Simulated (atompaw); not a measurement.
**Pseudopotential generation for americium (Am): PAW (atompaw), PBE, scalar-relativistic.**

atompaw 4.2.0.5 was run on this input:

```
Am 95
GGA-PBE scalarrelativistic loggrid 2001 logderivrange -6 5 276
7 7 6 5 0 0
7 1 0
6 2 0
5 3 7
0 0 0
c
c
c
c
c
v
v
c
c
c
c
v
v
c
c
c
v
c
c
2
3.00 2.80 2.05 2.60
n
n
y
0.25
n
bloechl besselshape
bessel
PWSCFOUT
UPFDX 0.0125d0 UPFXMIN -7.d0 UPFZMESH 95.d0
END
```

Command:

```bash
atompaw < Am.input > Am.log
```

Resulting log (summary file):

```
Completed calculations for Am (AE)

 Exchange-correlation type: GGA, Perdew-Burke-Ernzerhof

 Radial integration grid is logarithmic
 r0 =   7.3182042E-05 h =   6.9522940E-03   n =      2001 rmax =   8.0000000E+01

 Scalar relativistic calculation

 AEatom converged in  37 iterations
   nz     =  95.00
   delta  =       4.041720710010E-14

 All Electron Orbital energies:
  n  l      occupancy      energy
  1  0      2.0000000E+00 -9.2359435E+03
  2  0      2.0000000E+00 -1.7482439E+03
  3  0      2.0000000E+00 -4.4588372E+02
  4  0      2.0000000E+00 -1.1568396E+02
  5  0      2.0000000E+00 -2.5957852E+01
  6  0      2.0000000E+00 -3.7355376E+00
  7  0      2.0000000E+00 -2.8496264E-01
  2  1      6.0000000E+00 -1.4338174E+03
  3  1      6.0000000E+00 -3.5935156E+02
  4  1      6.0000000E+00 -8.7480535E+01
  5  1      6.0000000E+00 -1.7107888E+01
  6  1      6.0000000E+00 -1.6801415E+00
  7  1      0.0000000E+00 -6.8843620E-02
  3  2      1.0000000E+01 -2.8839006E+02
  4  2      1.0000000E+01 -6.0510246E+01
  5  2      1.0000000E+01 -8.1702435E+00
  6  2      0.0000000E+00 -8.6401198E-02
  4  3      1.4000000E+01 -3.2389659E+01
  5  3      7.0000000E+00 -1.8591945E-01

 Total energy
   Total                    :   -60780.85721123933035

 ---
 Completed calculations for Am (SC)

 Exchange-correlation type: GGA, Perdew-Burke-Ernzerhof

 Radial integration grid is logarithmic
 r0 =   7.3182042E-05 h =   6.9522940E-03   n =      2001 rmax =   8.0000000E+01

 Scalar relativistic calculation

 SCatom converged in   4 iterations
   nz     =  95.00
   delta  =       4.577288643367E-15

 Valence Electron Orbital energies:
  n  l      occupancy      energy
   6  0      2.0000000E+00 -3.7355376E+00
   7  0      2.0000000E+00 -2.8496265E-01
   6  1      6.0000000E+00 -1.6801415E+00
   7  1      0.0000000E+00 -6.8843622E-02
   6  2      0.0000000E+00 -8.6401199E-02

 Total energy
   Total                    :   -60780.85721128708974
   Valence                  :    -1048.11817759739415

 PAW parameters:
       lmax =            2
         rc =    3.0057298732637454
        irc =         1529
   rc_shape =    2.8038563336152569
    rc_vloc =    2.0506009846433511
    rc_core =    2.6155408765358410
   Vloc: truncated form - Vps(r)=A.sin(qr)/r for r<rc
   Projector type: Bloechl + Gram-Schmidt ortho.
   Bessel compensation charge shape zeroed at   2.8039E+00

 Number of basis functions     6
 No.   n  nodes  l      Energy         Cp coeff         Occ
  1    6    5    0   -0.3735538E+01  0.5554400E+00  0.2000000E+01
  2    7    6    0   -0.2849627E+00 -0.2096381E+01  0.2000000E+01
  3    6    4    1   -0.1680142E+01  0.3546223E+00  0.6000000E+01
  4    7    5    1   -0.6884362E-01 -0.4128493E+00  0.0000000E+00
  5    6    3    2   -0.8640120E-01 -0.6760444E+00  0.0000000E+00
  6  999    4    2    0.2500000E+00  0.1390793E+02  0.0000000E+00

 Eigenvalues of overlap operator (in the basis of projectors):
    1        7.86643684E-03
    2        2.97150553E-01
    3        7.61217244E-01
    4        2.16591010E+00
    5        2.72141481E+00
    6        1.07980291E+01

 Orbital leakage outside PAW augmentation regions
   orb  is_core?  %out_of_sphere
   1 0    T           0.00
   2 0    T           0.00
   3 0    T           0.00
   4 0    T           0.00
   5 0    T           0.00
   6 0    F           0.31
   7 0    F          77.09
   2 1    T           0.00
   3 1    T          -0.00
   4 1    T          -0.00
   5 1    T           0.00
   6 1    F           3.54
   7 1    F          96.12
   3 2    T           0.00
   4 2    T           0.00
   5 2    T           0.00
   6 2    F          58.00
   4 3    T           0.00
   5 3    T           3.55

 Summary of PAW energies
   Total valence energy     :  -1048.11817124650725
   Smooth energy            :     14.95355805957609
   One center               :  -1063.07172930608340
   Smooth kinetic           :     20.87748638036038
   Vloc energy              :      2.25459706426795
   Smooth exch-corr         :    -14.27899330475420
   One-center xc            :   -986.70343808066389
```

The run took about 9.6 s on one core of a shared server CPU.
